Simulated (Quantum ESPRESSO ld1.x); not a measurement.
Results of a calculation; reference values are marked as such.
All-electron atom: Se5+ in [Ar] 3d10 4s1.

Code: ld1.x of Quantum ESPRESSO 7.5. Model: Dirac Kohn-Sham, PBE, spin-unpolarised, spherical densities, point nucleus.

Energy parts (hartree):
total: -2423.760
kinetic: 2482.060
electron-nucleus: -5778.014
Hartree: 958.242
exchange-correlation: -86.048

Orbitals (lengths in bohr, moments of r in powers of bohr):
| orbital | occ. | eigenvalue (hartree) | <1/r> | <r^4> | <r^2> |
|---|---|---|---|---|---|
| 1s1/2 | 2 | -462.0190 | 34.56 | 0.00001763 | 0.002616 |
| 2s1/2 | 2 | -61.5997 | 7.686 | 0.003541 | 0.04520 |
| 2p1/2 | 2 | -55.5298 | 7.652 | 0.002452 | 0.03485 |
| 2p3/2 | 4 | -53.9942 | 7.415 | 0.002640 | 0.03630 |
| 3s1/2 | 2 | -10.3766 | 2.503 | 0.2270 | 0.3777 |
| 3p1/2 | 2 | -8.2973 | 2.384 | 0.2646 | 0.3951 |
| 3p3/2 | 4 | -8.0805 | 2.328 | 0.2834 | 0.4091 |
| 3d3/2 | 4 | -4.4901 | 2.061 | 0.4731 | 0.4709 |
| 3d5/2 | 6 | -4.4565 | 2.047 | 0.4846 | 0.4768 |
| 4s1/2 | 1 | -2.7752 | 0.8700 | 10.44 | 2.664 |
| 4p1/2 | 0 | -2.2630 | 0.7797 | 15.85 | 3.260 |
| 4p3/2 | 0 | -2.2348 | 0.7686 | 16.60 | 3.340 |
| 5s1/2 | 0 | -1.2700 | 0.4409 | 155.6 | 10.62 |

The highest occupied level is 4s1/2 at -75.518 eV. Summed over all electrons, <r^2> = 10.90 bohr^2, which gives a Langevin (diamagnetic) susceptibility term of -8.63 x 10^-6 cm^3/mol. The density falls to 0.001 e/bohr^3 at r = 2.66 bohr. For comparison, the ionisation energy in NIST's Atomic Spectra Database is 81.83 eV (measured). In exact Kohn-Sham theory the highest level is minus the ionisation energy, but local and semilocal functionals leave it too shallow, through self-interaction and a potential that decays too fast; potentials with the right tail come closer.

Beside tabulated values, note that spin-unpolarised runs miss the spin-polarisation part of the exchange energy of open shells.

Run time: the calculation behind this needed 0.78 s on one thread (processor not recorded).
